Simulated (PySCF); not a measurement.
SMILES [CH3][Ge]([CH3])([SeH])[SeH] (PBE0/def2-SVP optimised geometry):

```
13

C      1.259     1.001     1.232
Ge    -0.070     0.276     0.000
C      0.111     1.001    -1.801
Se     0.057    -2.094     0.000
Se    -2.272     0.798     0.685
H      1.119     0.576     2.236
H      2.272     0.754     0.880
H      1.153     2.094     1.286
H      1.105     0.752    -2.200
H     -0.651     0.566    -2.463
H     -0.004     2.095    -1.784
H      1.531    -2.094     0.000
H     -2.098     0.156     1.997
```

Calculation: PBE0/def2-TZVP (PySCF).

What are the frontier orbital energies and the dipole moment?

HOMO-2 -8.44 eV, HOMO-1 -6.96 eV, HOMO -6.77 eV, LUMO -0.34 eV, LUMO+1 0.13 eV; dipole moment 2.41 D.

On the same geometry PBE/def2-TZVP in PySCF gives HOMO-2 -7.33 eV, HOMO-1 -5.81 eV, HOMO -5.63 eV, LUMO -1.22 eV, LUMO+1 -0.71 eV; dipole moment 2.32 D.

Meta-Löwdin charges at PBE0/def2-TZVP: C1 -0.56, Ge2 0.67, C3 -0.56, Se4 -0.25, Se5 -0.25, H6 0.14, H7 0.13, H8 0.14, H9 0.13, H10 0.14, H11 0.13, H12 0.07, H13 0.08.
